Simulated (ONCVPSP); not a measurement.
## How hard is this plutonium (Pu) ONCV potential?

* Element: Pu (Z = 94)
* Generator: ONCVPSP 4.0.1
* Type: optimised norm-conserving Vanderbilt (ONCV)
* Functional: PBE
* Relativity: scalar-relativistic
* Frozen core: [Xe] 4f14 5d10
* Valence charge: 16
* Reference configuration: 5f6 6s2 6p6 7s1.5 (charge +0.5)
* Partial waves: 6s+7s: rc 2.30 bohr, ncon 3, nbas 7, qcut 5.6 1/bohr, 2 projectors; 6p: rc 2.00 bohr, ncon 4, nbas 8, qcut 4.5 1/bohr, 2 projectors, debl 3.1 Ha; d scattering state at 0.37 Ha: rc 2.45 bohr, ncon 4, nbas 7, qcut 4 1/bohr, 2 projectors, debl 3.8 Ha; 5f: rc 1.35 bohr, ncon 3, nbas 8, qcut 12.7 1/bohr, 2 projectors, debl 2.1 Ha
* Local potential: polynomial inside 1.20 bohr (lpopt 5, dvloc0 0 Ha)
* Core correction: none

In the d channel the program set the typed energies aside and used 0.050, 3.850 Ha.

Question: For each optimised wave give the share of its norm inside rc, the residual kinetic energy above qcut (Ha) and the cutoffs (Ha) for errors of 10, 1, 0.1 and 0.01 mHa per electron.

Answer:

```
         wave  norm inside rc  residual KE  10 mHa  1 mHa  0.1 mHa  0.01 mHa
           6s           0.960      8.2e-07     7.6   10.4     12.4      13.8
           7s           0.077      6.5e-07     5.9    9.5     12.0      13.7
           6p           0.687      1.6e-03     6.2   13.0     47.3      56.3
p projector 2           0.102      5.5e-03     9.1   19.6     56.0      66.6
d projector 1           0.097      1.5e-05     2.9    4.4      5.6      12.8
d projector 2           0.151      5.6e-03     7.5   14.8     35.5      40.6
           5f           0.566      3.2e-07    46.4   56.6     64.8      71.3
f projector 2           0.065      1.8e-07    42.2   53.9     63.3      70.8
```

The occupied waves need 57 Ha and 65 Ha for 1 and 0.1 mHa. Note: ghosts flagged at negative energy: s at -173.0 eV; GHOST(+) flagged for p at 26.7 eV, d at 124.4 eV. A true bound ghost makes a file unfit for plane-wave use.

Cost: the ONCVPSP run behind this needed 7.2 s of wall time on one thread (processor not recorded).
